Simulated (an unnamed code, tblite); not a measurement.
Forces on BMe2(trop) (C₉H₁₁BO₂) at its PBE-D4/def2-SVP geometry. The state is a singlet with charge 0.

The xTB rows come from tblite.

GFN1-xTB (tblite), largest force 0.83 eV/Å:

```xyz
23
positions Å, forces eV/Å
B    -1.063    0.527   -1.477    0.055   -0.027    0.076
C    -0.819    1.935   -2.211    0.012    0.575   -0.392
H     0.008    2.520   -1.757   -0.477   -0.419   -0.205
H    -1.735    2.562   -2.173    0.495   -0.357    0.017
H    -0.574    1.782   -3.283   -0.112    0.051    0.598
C    -2.234   -0.422   -2.032   -0.527   -0.320   -0.324
H    -2.325   -1.372   -1.463    0.128    0.592   -0.280
H    -2.057   -0.684   -3.097   -0.057    0.140    0.591
H    -3.215    0.094   -1.983    0.549   -0.267    0.009
O    -1.251    0.756    0.062    0.577   -0.308    0.506
C    -0.278    0.222    0.731   -0.263    0.151   -0.104
C    -0.216    0.292    2.141    0.090   -0.050    0.030
C     0.765   -0.233    2.989   -0.089    0.045   -0.106
C     1.931   -0.957    2.684   -0.166    0.082   -0.231
C     2.404   -1.337    1.415   -0.073    0.037   -0.120
C     1.862   -1.107    0.147    0.009    0.003    0.107
C     0.673   -0.418   -0.181   -0.041    0.000   -0.318
O     0.282   -0.276   -1.409    0.325   -0.139    0.746
H    -1.057    0.833    2.600    0.408   -0.258   -0.156
H     0.593   -0.048    4.062    0.093   -0.093   -0.488
H     2.549   -1.263    3.542   -0.293    0.145   -0.407
H     3.350   -1.905    1.417   -0.433    0.260    0.017
H     2.408   -1.501   -0.724   -0.208    0.158    0.435
```

GFN2-xTB (tblite), largest force 0.97 eV/Å:

```
B 0.542 -0.268 0.752
C -0.024 0.735 -0.541
H -0.525 -0.375 -0.285
H 0.619 -0.371 -0.018
H -0.130 0.132 0.697
C -0.694 -0.380 -0.456
H 0.062 0.604 -0.358
H -0.130 0.129 0.698
H 0.617 -0.373 -0.020
O 0.559 -0.313 0.305
C -0.230 0.121 -0.230
C 0.177 -0.091 0.176
C -0.107 0.052 -0.151
C -0.162 0.080 -0.225
C -0.107 0.056 -0.149
C 0.118 -0.053 0.233
C -0.154 0.069 -0.304
O 0.157 -0.042 0.690
H 0.489 -0.312 -0.229
H 0.103 -0.108 -0.605
H -0.360 0.178 -0.500
H -0.534 0.320 0.007
H -0.285 0.210 0.514
```

PBE-D4/def2-TZVP (unnamed code), largest force 0.31 eV/Å:

```
B -0.031 0.015 -0.043
C -0.008 0.131 -0.101
H -0.200 -0.138 -0.112
H 0.235 -0.144 -0.016
H -0.058 0.053 0.265
C -0.126 -0.064 -0.086
H 0.019 0.227 -0.139
H -0.056 0.055 0.265
H 0.237 -0.141 -0.017
O -0.007 0.008 0.046
C 0.197 -0.106 0.161
C -0.014 0.008 -0.025
C 0.000 -0.002 -0.018
C -0.010 0.005 -0.014
C -0.014 0.011 -0.002
C -0.019 0.009 -0.021
C 0.100 -0.042 0.253
O 0.040 -0.024 0.000
H 0.227 -0.145 -0.098
H 0.046 -0.050 -0.295
H -0.173 0.085 -0.240
H -0.260 0.155 -0.002
H -0.126 0.094 0.240
```

Wall time with 23 atoms in the input: PBE-D4/def2-TZVP single point in the unnamed code, 16 s on 4 threads, on Arm Neoverse V1. The hosts were shared with other jobs. The unnamed code was a development build.
